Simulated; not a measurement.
A nudged elastic band was laid between two geometries of CH₆ClGeN (10 atoms, charge 0, multiplicity 1).

These are results of RKS PBE-D4/def2-SVP, not measurements.

| Item | Value |
| --- | --- |
| movable images | 5 |
| climbing image | yes |
| spring | 5.0 eV/Å² |
| optimiser | quadratic models (default) |
| start path | through a guess of the saddle point |
| force threshold | 0.03 eV/Å |
| iteration limit | 60 |
| end points | relaxed |

Image 0:

```xyz
10
Properties=species:S:1:pos:R:3
Ge 0.212 1.427 -0.016
Cl 1.282 1.550 1.912
N 0.186 -0.271 -0.702
C -0.469 -1.355 0.020
H 1.086 -0.556 -1.104
H -1.247 1.841 0.279
H 0.971 2.327 -1.016
H -0.628 -2.226 -0.652
H -1.474 -1.024 0.359
H 0.081 -1.714 0.922
```

Image 6:

```xyz
10
Properties=species:S:1:pos:R:3
Ge -0.458 1.527 -0.157
Cl 3.015 0.379 0.282
N 0.148 -0.080 0.020
C -0.605 -1.311 0.031
H 1.655 0.003 0.165
H -1.967 1.853 -0.326
H 0.570 2.662 -0.130
H -0.411 -1.856 0.983
H -0.239 -1.977 -0.784
H -1.708 -1.200 -0.085
```

(1) What changes between the two ends?

(2) What energy profile does the band end with?

(3) What is the geometry of the highest image?

Results:

(1) Bonds broken: Ge1–Cl2, N3–H5. Bonds formed: Cl2–H5. CH6ClGeN becomes CH5GeN + ClH.

(2) It converged. The highest image is number 5 of 0 to 6, 2.49 eV above the first end and 0.04 eV above the last; the last end lies 2.45 eV above the first. The profile has 2 maxima (images 1, 5) with wells between them (image 2): this band takes more than one step, which may be the mechanism or a detour left from its start path. Neighbouring images differ by up to 1.3 eV, so the band resolves the path poorly. A vibrational analysis at the climbing image gives one clearly imaginary mode, 279i cm⁻¹: a first-order saddle point. The orbitals stay closed-shell, which can raise the energy where a bond breaks towards radicals; this wasn't checked here.

```tsv
image	path coordinate (Å)	energy (eV)	Ge1–Cl2 (Å)	N3–H5 (Å)	Cl2–H5 (Å)
0	0.00	0.00	2.21	1.03	3.68
1	1.38	0.07	2.21	1.02	3.71
2	2.76	0.02	2.21	1.02	3.78
3	4.13	0.06	2.21	1.03	3.35
4	5.51	1.15	2.40	1.03	2.24
5	6.89	2.49	3.31	1.26	1.59
6	7.57	2.45	3.68	1.52	1.42
```

(3) 
```xyz
10
Properties=species:S:1:pos:R:3
Ge -0.349 1.518 -0.038
Cl 2.825 0.665 0.349
N 0.188 -0.132 -0.140
C -0.581 -1.351 -0.047
H 1.437 -0.032 0.004
H -1.863 1.797 0.156
H 0.661 2.649 -0.215
H -0.227 -1.952 0.820
H -0.416 -1.972 -0.954
H -1.675 -1.189 0.065
```

Run time: 4.9 min on 2 threads of Intel(R) Xeon(R) Platinum 8488C (Sapphire Rapids), on a shared host, peak memory 0.17 GiB.
